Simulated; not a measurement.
Ds, configuration [Rn] 5f14 6d9 7s1 (a chosen configuration; the ground configuration is not known). Calculated with a radial shooting solver on a logarithmic mesh with Libxc functionals: Dirac Kohn-Sham, PBE, spin-unpolarised, spherical densities, finite nucleus; open shells fill j = l - 1/2 first; Fermi nuclear charge, rms radius 6.05 fm (estimated from 0.836 A^(1/3) + 0.57 fm).

Radial electron density D(r) = 4 pi r^2 rho(r):

| r (bohr) | D(r) (e/bohr) |
|---|---|
| 0.0008552 | 55.95 |
| 0.001168 | 76.79 |
| 0.001596 | 102.4 |
| 0.00218 | 131.4 |
| 0.002979 | 160.8 |
| 0.004102 | 185.2 |
| 0.005604 | 196.2 |
| 0.007656 | 190.4 |
| 0.01046 | 173.6 |
| 0.01429 | 164.8 |
| 0.01952 | 182.7 |
| 0.02667 | 214.8 |
| 0.03644 | 217.2 |
| 0.04978 | 187.8 |
| 0.068 | 196.6 |
| 0.0929 | 225.0 |
| 0.1269 | 179.2 |
| 0.1748 | 159.0 |
| 0.2388 | 169.5 |
| 0.3262 | 97.61 |
| 0.4457 | 69.98 |
| 0.6088 | 64.03 |
| 0.8318 | 37.27 |
| 1.136 | 20.47 |
| 1.552 | 10.84 |
| 2.121 | 5.026 |
| 2.897 | 1.884 |
| 3.958 | 0.4785 |
| 5.407 | 0.07078 |
| 7.387 | 0.005022 |

D(r) has 5 maxima, at r = 0.00588, 0.0318, 0.0914, 0.217, 0.502 bohr, and minima at 0.0138, 0.0557, 0.158, 0.428 bohr, inside which lie 2.23, 10.56, 30.23, 63.50 electrons.

The calculation behind this took 0.2 s on one thread (processor not recorded).
